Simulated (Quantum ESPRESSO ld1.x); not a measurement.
The numbers below are computed, except where a source is named.
Question: The neptunium ion Np36+, 57 electrons, occupied as [Kr] 4d10 4f11. Level of theory: Dirac Kohn-Sham, LDA (Slater exchange, Perdew-Zunger correlation), spin-unpolarised, spherical densities, point nucleus; open shells are shared between the two j in proportion to 2j + 1 (ld1.x of Quantum ESPRESSO 7.5). Some entries of the table are withheld. Estimate them.

| orbital | occ. | eigenvalue (eV) | r(max) (bohr) | <r^2> (bohr^2) |
|---|---|---|---|---|
| 1s1/2 | 2 | -120111 | 0.0079 | 0.0002536 |
| 2s1/2 | 2 | -23530.8 | 0.048 | 0.003729 |
| 2p1/2 | 2 | -22745.4 | (1) | (2) |
| 2p3/2 | 4 | -18703.6 | (3) | (4) |
| 3s1/2 | 2 | -6859.77 | 0.135 | 0.02404 |
| 3p1/2 | 2 | -6504.19 | 0.124 | 0.02156 |
| 3p3/2 | 4 | -5565.10 | 0.142 | 0.02759 |
| 3d3/2 | 4 | -5006.77 | 0.109 | 0.02064 |
| 3d5/2 | 6 | -4816.84 | 0.114 | 0.02223 |
| 4s1/2 | 2 | -2596.22 | 0.297 | 0.1073 |
| 4p1/2 | 2 | (5) | 0.293 | (6) |
| 4p3/2 | 4 | (7) | 0.325 | (8) |
| 4d3/2 | 4 | (9) | 0.312 | 0.1259 |
| 4d5/2 | 6 | (10) | 0.320 | 0.1329 |
| 4f5/2 | 4.71429 | -1540.43 | 0.266 | 0.1169 |
| 4f7/2 | 6.28571 | -1526.49 | 0.270 | 0.1198 |
| 5s1/2 | 0 | -1317.07 | 0.573 | (11) |
| 5p1/2 | 0 | -1245.42 | 0.582 | 0.3793 |
| 5p3/2 | 0 | -1153.52 | 0.631 | 0.4410 |

Answer: 
(1) 2p1/2 r(max) (bohr): 0.035
(2) 2p1/2 <r^2> (bohr^2): 0.002564
(3) 2p3/2 r(max) (bohr): 0.043
(4) 2p3/2 <r^2> (bohr^2): 0.003726
(5) 4p1/2 eigenvalue (eV): -2435.33
(6) 4p1/2 <r^2> (bohr^2): 0.1061
(7) 4p3/2 eigenvalue (eV): -2174.39
(8) 4p3/2 <r^2> (bohr^2): 0.1301
(9) 4d3/2 eigenvalue (eV): -1919.85
(10) 4d5/2 eigenvalue (eV): -1870.25
(11) 5s1/2 <r^2> (bohr^2): 0.3674

Time and hardware: the run behind this took 1.2 s (wall time) on one thread (processor not recorded).
